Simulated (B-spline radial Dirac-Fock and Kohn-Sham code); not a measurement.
Z = 96 (curium), transition energy 360 keV. The computed values come from an atomic code on a B-spline grid: a Dirac-Hartree-Slater potential of the neutral atom with a Latter tail (no hole, which puts coefficients of high multipoles low close above an edge), finite nucleus with surface currents. Subshells that would emit electrons below 1 keV are left out.

Question: A pure transition shows α(K) = 7.26, L1/L2 = 3.35 and L1/L3 = 1.36. What is its multipolarity?
A. M1
B. M4
C. E2
D. E1
E. M2
F. E4
G. M3
H. E3

Answer: B. For comparison, α(K), L1/L2, L1/L3 are E1 0.0235, 3.55, 6.53; E2 0.0584, 0.378, 1.23; E3 0.148, 0.215, 0.984; E4 0.357, 0.172, 0.909; M1 0.685, 7.11, 239; M2 1.76, 5.77, 15.4; M3 3.59, 4.26, 3.24.
